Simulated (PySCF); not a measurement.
Electron correlation in Pb+ (lead, charge +1)

[Xe] 4f14 5d10 6s1 6p2, high-spin 4P determinant (an excited configuration). All numbers are calculated (PySCF 2.14, scalar relativity through the core potential, in def2-QZVPPD with the def2 core potential (60 electrons)). Frozen: 5s2 5p6 5d10; 3 electrons correlated.

```tsv
level	correlation energy (mhartree)
CCSD	-9.59
(T)	-0.06
CCSD(T)	-9.65
```

Diagnostics: T1 = 0.0025, D1 = 0.0046, largest double amplitude 0.024.

Problem. Is a single reference adequate?

Solution. Yes, within this model without spin-orbit coupling: T1 lies below 0.03 and no double amplitude reaches 0.07.

Spin-orbit coupling is strong in this species, so the high-spin LS determinant is a model state.
